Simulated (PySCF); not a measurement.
Molecules (atom-mapped SMILES):
1. `[F:1][C:2]([F:3])([F:4])[C@@H:5]1[CH2:6][CH2:7][O:8][CH2:9]1`
2. `[CH3:1][CH2:2][C@H:3]([CH:4]=[O:5])[C:6]([F:7])([F:8])[F:9]`
3. `[CH3:1][C@@:2]12[CH:3]=[CH:4][C@H:5]3[C@@H:6]1[C@@H:7]23`
4. `[F:1][CH2:2][C:3]([F:4])([F:5])[F:6]`
5. `[CH3:1][C@@H:2]1[C@@H:3]([F:4])[C@@H:5]1[O:6][CH:7]([F:8])[F:9]`
6. `[CH2:1]=[CH:2][C@:3]([CH3:4])([F:5])[O:6][CH:7]([F:8])[F:9]`
7. `[CH3:1][C@@H:2]1[C@@H:3]([F:4])[C@H:5]1[O:6][CH:7]([F:8])[F:9]`
8. `[F:1][CH:2]([F:3])[C@@H:4]1[CH2:5][O:6][C@H:7]([F:8])[CH2:9]1`

Couplings at B3LYP/pcJ-1, PySCF, geometries PBE0-D3(BJ)/def2-SVP, gas phase, one conformer each, non-relativistic. The small spin–dipole term is missing from some H,H and C,H values.

Q: Order these C–H bonds by ¹J(C,H), smallest first (hydrogens on one carbon that are equivalent are averaged).
A. molecule 8, H on C2
B. molecule 2, H on C4
C. molecule 1, H on C5
D. molecule 7, H on C7
E. molecule 5, H on C1
F. molecule 3, H on C4
G. molecule 5, H on C2
H. molecule 2, H on C3
I. molecule 4, H on C2

A: H (130 Hz, sp3 CH α to a carbonyl), E (135 Hz, methyl carbon), C (143 Hz, sp3 CH in a ring), I (158 Hz, sp3 CH2 bonded to F), G (165 Hz, three-membered-ring carbon), F (183 Hz, alkene CH), B (187 Hz, aldehyde carbonyl carbon), A (193 Hz, sp3 CH bonded to 2 F), D (226 Hz, sp3 CH bonded to 2 F and O).

One-bond C–H couplings grow with the s character of the carbon hybrid and with electronegative substituents on the carbon.

Time and hardware: 8 timed runs behind this (B3LYP/pcJ-1 indirect spin-spin coupling; inputs of 8 to 16 atoms) took 28 s to 3.1 min of wall time each (median 95 s), on one thread of various Arm Neoverse and Intel Xeon processors (where recorded). Some hosts were shared, so the times are rough.
